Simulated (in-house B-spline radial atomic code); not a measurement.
Configurations of Mc, with energies counted from [Rn] 5f14 6d10 7s2 7p3. Computed with a radial B-spline atomic code at the basis-set limit: Dirac-Hartree-Fock, average of configuration, Fermi nucleus of rms radius 6.10357 fm. Energies include first-order Breit, QED and recoil terms.

Occupations are held fixed; configurations that lie above the ionisation limit could autoionise.

```
              configuration  E - E(ref) (eV)  highest orbital  its <r> (bohr)
 [Rn] 5f14 5g1 6d10 7s1 7p3           21.502            5g7/2            27.5
[Rn] 5f13 6d10 7s2 7p3 10d1           119.25           10d5/2           49.18
[Rn] 5f13 6d10 7s2 7p3 11d1           119.36           11d5/2           68.39
```

Problem. Order these further configurations by energy, lowest first.
A. [Rn] 5f14 6d10 7s2 7p2 10s1
B. [Rn] 5f14 6d10 7s1 7p3 8f1
C. [Rn] 5f14 6d9 7s2 7p3 8s1
D. [Rn] 5f14 6d10 7s1 7p4

Solution. A (6.6711 eV), D (14.136 eV), B (21.667 eV), C (22.292 eV).

Run times: 8 timed runs behind this took 2 to 9.3 s of wall time each (median 6.8 s), on one thread (processor not recorded).
